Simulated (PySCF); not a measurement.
Ge(H)2(Et)(OH) (C2H8GeO), SMILES C[CH2][GeH2][OH].

Geometry optimised at PBE-D3(BJ)/def2-SVP. This is a generated structure with no PubChem entry under its InChIKey; it may be hypothetical. One conformer was computed; it need not be the lowest.

Two levels are set side by side: TDA-PBE/def2-SVPD (PySCF) and TDA-LC-ωPBE/def2-SVPD (PySCF). Vertical, same geometry. The lowest singlet is HOMO→LUMO 99 % with PBE and HOMO→LUMO 59 %, HOMO→LUMO+1 21 % with the other functional; states are paired by order. Differences are taken from unrounded values.

```
quantity                               TDA-LC-ωPBE
-------------------------------------  -----------
lowest singlet excitation (eV)                7.15
lowest triplet excitation (TDA) (eV)          6.67
first bright state (f over 0.05) (eV)         8.86
its oscillator strength                       0.24
```

**Question.** What does TDA-PBE give, and how far is it from TDA-LC-ωPBE? (An estimate is asked for; the answer gives what the named calculation found.)

**Answer.** 
| quantity | TDA-PBE | TDA-PBE minus TDA-LC-ωPBE |
|---|---|---|
| lowest singlet excitation (eV) | 5.83 | -1.33 |
| lowest triplet excitation (TDA) (eV) | 5.54 | -1.13 |
| first bright state (f over 0.05) (eV) | 7.41 | -1.45 |
| its oscillator strength | 0.05 | -0.19 |

A lower first singlet is the usual sign of a functional without exact exchange. Differences between two approximate levels are no errors against the true value.

Rough cost on one machine, each run with all the roots and properties that it gave: TDA-LC-ωPBE against TDA-PBE about 3 times.
